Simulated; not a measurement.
The numbers below are computed, except where a source is named.
All-electron atom: the rutherfordium ion Rf10+ in [Xe] 4f14 5d10 5f8.5 6s1.5 6p6 (fractional occupations, a model configuration). Level of theory: scalar-relativistic Kohn-Sham, LDA (Slater exchange, Perdew-Wang correlation), spin-polarised, spherical densities, finite nucleus; open shells are filled with parallel spins first (spin-orbit coupling, left out, can overturn this in heavy ions); Fermi nuclear charge, rms radius 5.95 fm (estimated from 0.836 A^(1/3) + 0.57 fm) (a radial shooting solver on a logarithmic mesh with Libxc functionals).

X-ray form factor f0, the Fourier transform of the density (f0(0) = 94):

sin(theta)/lambda (1/angstrom),f0 (electrons)
0.05,93.449
0.1,91.846
0.15,89.327
0.2,86.093
0.25,82.376
0.3,78.407
0.4,70.465
0.5,63.301
0.6,57.234
0.8,47.895
1,41.016
1.25,34.535
1.5,29.488
2,21.748

Timing: the run behind this took 0.4 s of wall time on one thread (processor not recorded).
